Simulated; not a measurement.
Gas-phase electronic energies from the program, PBE0-D4/def2-TZVP geometries. CCSD(T)/CBS adds triple-zeta CCSD(T) − MP2 to the extrapolated MP2 energy (def2 sets, frozen cores). DFT in def2-TZVPP. HSE06 is defined as in plane-wave codes. For Ga outer-core shells are correlated without core-valence functions, which leaves a few kJ/mol of doubt a bond. Scalar relativity is left out up to krypton. One conformer a species, not always the lowest.

Consider the redistribution: `C[CH](C)[AlH][Cl]` + `[NH2][GaH][SiH3]` → `C[CH](C)[AlH][NH2]` + `[SiH3][GaH][Cl]`.

(1) Is it downhill or uphill in electronic energy at CCSD(T)/CBS, and by how much? (Estimate.)

(2) What do these levels give: LDA (SPW92), CAM-B3LYP-D4, BLYP, PBE0, HSE06, CCSD/CBS(def2)? (Best estimate.)

(3) What do rigid-rotor, harmonic-oscillator terms from PBE0-D4/def2-TZVP frequencies (298.15 K, 1 bar) make of the CCSD(T)/CBS value? (Estimate.)

Largest T1 diagnostic among the species: 0.015.

Answers

(1) The program gave: Nearly level: ΔE = +1.7 kJ/mol.

(2) Computed: LDA (SPW92) 0.7, CAM-B3LYP-D4 -5.3, BLYP -6.8, PBE0 -4.2, HSE06 -4.3, CCSD/CBS(def2) 0.4 kJ/mol.

(3) The program gave: ΔZPE = -0.3 kJ/mol, ΔH = +1.4 kJ/mol, ΔS = -2 J/(mol·K), ΔG = +2.0 kJ/mol. Modes under 50 cm⁻¹ make the entropy rough.

In def2-TZVPP, CCSD(T) changes the Hartree–Fock value by +10.9 kJ/mol (the triples alone add +1.4 kJ/mol) and MP2 changes it by +12.6 kJ/mol. Leaving LDA and LC-ωPBE aside and taking each functional with its dispersion term where it has one, the values, not all of them listed here, spread over 6.6 kJ/mol, from BHLYP-D4 to PBE-QIDH. LDA lies +3.8 kJ/mol from PBE without D4.

Wall times of runs on species here (7 to 15 atoms): LC-wPBE/def2-TZVPP single point (3 runs), 2.2 to 9.5 s each on 2 threads, plus one NVIDIA H100 GPU for one of the runs; PBE0-D4/def2-TZVP vibrational analysis (4 runs), 71 s to 3.3 min each on 2 to 4 threads, plus one NVIDIA H100 GPU for one of the runs. They ran on AMD EPYC 7R13 or Arm Neoverse V2 (where recorded). Some hosts and some GPUs were shared, so the times are rough. The program was a development build.
